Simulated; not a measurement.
Cost and result for the atomization energy of C3H14BNSi2 (`BN([SiH2]C)[SiH](C)C`) (21 atoms, 20 bonds).

```xyz
21

B    -1.3590    0.7806   -1.6984
N    -0.3955    0.3793   -0.7561
Si    0.6289   -0.9768   -1.2003
C    -0.2898   -2.5912   -1.0764
Si   -0.2413    1.1669    0.8115
C     1.3644    2.1119    0.9023
C    -0.3277   -0.1179    2.1648
H    -1.4241    0.2088   -2.7560
H    -2.1137    1.6808   -1.4571
H     1.1459   -0.7721   -2.5771
H     1.7869   -0.9849   -0.2612
H    -1.1524   -2.5921   -1.7472
H     0.3574   -3.4281   -1.3514
H    -0.6486   -2.7565   -0.0576
H    -1.3889    2.1037    0.9312
H     2.2234    1.4452    0.7918
H     1.4157    2.8664    0.1137
H     1.4562    2.6222    1.8650
H    -1.2692   -0.6706    2.1210
H    -0.2634    0.3590    3.1466
H     0.4947   -0.8346    2.0909
```

The species carries charge 0 and has multiplicity 1. Geometry: relaxed with PBE0-D4/def2-TZVP. It is one conformer, not always the lowest. Program: an electronic-structure code. All runs use 4 threads of an AMD EPYC 7R13 on a shared host and a share of an NVIDIA H100 80 GB. Times are those of one run each, without the atoms' runs, and a repeat can differ threefold. Electronic energies, without spin–orbit coupling; frozen cores. CCSD(T)/CBS adds CCSD(T) − MP2 in def2-TZVPP to the MP2 limit, and its time is that of the two runs behind it. T1 = 0.011. B3LYP takes the VWN-RPA correlation (the form of Gaussian; ORCA's B3LYP/G).

CCSD(T)/CBS is a level of theory with its own doubt, some kJ/mol a heavy atom from the limit and from the frozen cores, so smaller differences don't rank the functionals.

| level | functions | wall time | atomization (kJ/mol) | difference from CCSD(T)/CBS | per bond |
| --- | --- | --- | --- | --- | --- |
| CCSD(T)/def2-SVP | 176 | 8 s | 7370.0 | -407.4 | -20.4 |
| LDA (SPW92)/def2-TZVPP | 435 | 8.5 s | 8683.4 | 906.0 | 45.3 |
| B97M-V/def2-TZVPP | 435 | 9 s | 7807.5 | 30.1 | 1.5 |
| PBE0-D4/def2-TZVPP | 435 | 9 s | 7778.2 | 0.8 | 0.0 |
| PBE-QIDH/def2-TZVPP | 435 | 9 s | 7739.0 | -38.4 | -1.9 |
| B2PLYP/def2-TZVPP | 435 | 9 s | 7702.0 | -75.4 | -3.8 |
| CAM-B3LYP-D4/def2-TZVPP | 435 | 9.5 s | 7833.4 | 56.0 | 2.8 |
| PBE-D4/def2-TZVPP (with forces) | 435 | 9.5 s | 7831.9 | 54.5 | 2.7 |
| B3LYP-D4/def2-TZVPP (with forces) | 435 | 11 s | 7803.1 | 25.7 | 1.3 |
| BLYP-D4/def2-TZVPP | 435 | 11 s | 7739.0 | -38.4 | -1.9 |
| MP2/def2-QZVPP | 845 | 12 s | 7751.8 | -25.6 | -1.3 |
| CCSD(T)/def2-TZVPP | 435 | 21 s | 7599.8 | -177.6 | -8.9 |
| CCSD(T)/CBS(def2) | – | 33 s | 7777.4 | 0.0 | 0.0 |

From r2SCAN to r2SCAN0 (25 % exact exchange), in def2-TZVPP and without D4, the atomization energy moves by −58.5 kJ/mol: exact exchange takes away binding that semilocal exchange gives to molecules. The D4 term adds +87.1 kJ/mol with B3LYP and +47.3 kJ/mol with PBE0; it sums over pairs of atoms, weighted by their polarisabilities, and B3LYP, whose exchange is more repulsive, gets the larger term. At CCSD(T), def2-SVP lies −407.5 kJ/mol from the extrapolated value and def2-TZVPP −177.7 kJ/mol: correlation converges slowly with the basis, and small sets miss more of it in the bonded molecule than in its fragments.
